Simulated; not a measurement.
Molecular dynamics of BBrClH$_{4}$NO

Input file:

```yaml
crystal:
  periodic: [false, false, false]
  atoms:
    - { symbol: B, position_ang: [0.148949, 0.60581, 0.026018] }
    - { symbol: O, position_ang: [0.044974, -0.176282, 1.479544] }
    - { symbol: H, position_ang: [-0.875467, -0.533232, 1.442816] }
    - { symbol: "N", position_ang: [1.348019, 0.149513, -0.619652] }
    - { symbol: H, position_ang: [1.850536, -0.651577, -0.239878] }
    - { symbol: H, position_ang: [1.42079, 0.213817, -1.63411] }
    - { symbol: Cl, position_ang: [-1.510063, 0.255331, -0.752714] }
    - { symbol: Br, position_ang: [0.153103, 2.564681, 0.771606] }
    - { symbol: H, position_ang: [0.001557, 0.627638, 2.071171] }
basis:
  gaussian: { orbitals: def2-SVP }
hamiltonian:
  xc: pbe
  dispersion: d4
md:
  timestep: 0.5
  n_steps: 200
  ensemble: nve
  temperature: 300.0
  initial_velocities: maxwell_boltzmann
  seed: 8901
```

Run as:

```bash
$ dft run input.yaml --threads 4 --pin off --max-ram 5120MiB --backend cpu --events-out ev --progress --plain --runs-dir out
```

It starts at the highest image of a converged band. Of that band: The profile has 2 maxima (images 5, 7) with wells between them (image 6): this band takes more than one step, which may be the mechanism or a detour left from its start path. A vibrational analysis at the climbing image gives one clearly imaginary mode, 297i cm⁻¹: a first-order saddle point.

Output, in part (step lines, the closing report, with atoms numbered from 0):

```
md step     0: t =     0.00 fs  T =   300.0 K  F+E_penalty+E_count = -86814.53675014 eV  E_kin = 0.271446 eV  conserved = -86814.26530414 eV  (28 SCF iters)
[... lines left out ...]
Total energy: -86814.48208166 eV, -3190.3733715315 hartree
Atom 0 at     0.161026     0.626828     0.044457 Å, force    -0.514551     0.249343    -0.147368 eV/Å
Atom 1 at     0.027540    -0.259759     1.473837 Å, force     1.002122    -0.211771    -0.821003 eV/Å
Atom 2 at    -0.865080    -0.625078     1.384043 Å, force    -0.871532    -0.320357    -0.134379 eV/Å
Atom 3 at     1.377352     0.206186    -0.575213 Å, force     0.143508    -0.363235     0.711765 eV/Å
Atom 4 at     1.705343    -0.705466    -0.262485 Å, force     0.158462    -0.188770    -0.143418 eV/Å
Atom 5 at     1.553325     0.359582    -1.554003 Å, force     0.015826     0.176484    -0.567038 eV/Å
Atom 6 at    -1.526663     0.251350    -0.740133 Å, force     0.225630    -0.003677     0.109465 eV/Å
Atom 7 at     0.157939     2.571990     0.756972 Å, force    -0.087094    -0.232970     0.068482 eV/Å
Atom 8 at    -0.056166     0.500254     2.065326 Å, force    -0.072372     0.894954     0.923495 eV/Å
Dipole moment:     0.099675    -0.703172     0.396131 e Å
```

The steps, from the saved trajectory:

| time (fs) | T (K) | potential energy less start (eV) | conserved less start (meV/atom) |
| --- | --- | --- | --- |
| 0 | 300 | 0.000 | 0.00 |
| 3 | 123 | 0.164 | 0.40 |
| 6 | 213 | 0.079 | 0.09 |
| 9 | 200 | 0.091 | 0.09 |
| 12 | 92 | 0.191 | 0.39 |
| 15 | 215 | 0.078 | 0.07 |
| 18 | 115 | 0.170 | 0.30 |
| 21 | 122 | 0.164 | 0.27 |
| 24 | 132 | 0.154 | 0.16 |
| 27 | 98 | 0.185 | 0.27 |
| 30 | 103 | 0.181 | 0.29 |
| 33 | 177 | 0.113 | 0.16 |
| 36 | 97 | 0.188 | 0.40 |
| 39 | 133 | 0.153 | 0.23 |
| 42 | 179 | 0.110 | 0.13 |
| 45 | 72 | 0.210 | 0.43 |
| 48 | 225 | 0.068 | 0.08 |
| 51 | 129 | 0.158 | 0.34 |
| 54 | 155 | 0.134 | 0.31 |
| 57 | 186 | 0.105 | 0.14 |
| 60 | 117 | 0.168 | 0.29 |
| 63 | 161 | 0.128 | 0.19 |
| 66 | 200 | 0.091 | 0.12 |
| 69 | 149 | 0.139 | 0.28 |
| 72 | 144 | 0.143 | 0.22 |
| 75 | 174 | 0.114 | 0.10 |
| 78 | 84 | 0.199 | 0.35 |
| 81 | 166 | 0.123 | 0.14 |
| 84 | 186 | 0.104 | 0.11 |
| 87 | 99 | 0.186 | 0.38 |
| 90 | 224 | 0.069 | 0.04 |
| 93 | 145 | 0.142 | 0.24 |
| 96 | 111 | 0.174 | 0.35 |
| 99 | 251 | 0.045 | 0.06 |

The run went to its last step. The conserved energy stayed within 0.48 meV per atom of its start (net change 0.064 meV per atom), so the integration is sound. A run of 0.1 ps of so small a system gives no equilibrium averages. The orbitals stay closed-shell, which can raise the energy where a bond breaks towards radicals; this wasn't checked here.

Between its relaxed ends the band would form B1–Br8, O2–H9 and break B1–O2, Br8–H9. These pairs go: B1–Br8 2.10 → 2.07 Å, O2–H9 1.00 → 0.97 Å, B1–O2 1.65 → 1.69 Å, Br8–H9 2.34 → 2.46 Å. In the last frame they stand neither as before nor as after the step (other bonds may differ from the relaxed reactants and products). It ends as one piece, BBrClH4NO. Pairs count as bonded within 1.25 times the sum of covalent radii (0.12 Å more for H–H).

Last frame:

```xyz
9
Properties=species:S:1:pos:R:3
B 0.161 0.627 0.044
O 0.028 -0.260 1.474
H -0.865 -0.625 1.384
N 1.377 0.206 -0.575
H 1.705 -0.706 -0.263
H 1.553 0.360 -1.554
Cl -1.527 0.251 -0.740
Br 0.158 2.572 0.757
H -0.056 0.500 2.065
```

The run took 4.3 min on 4 threads of Arm Neoverse V1, with other jobs on the host, peak memory 0.17 GiB.
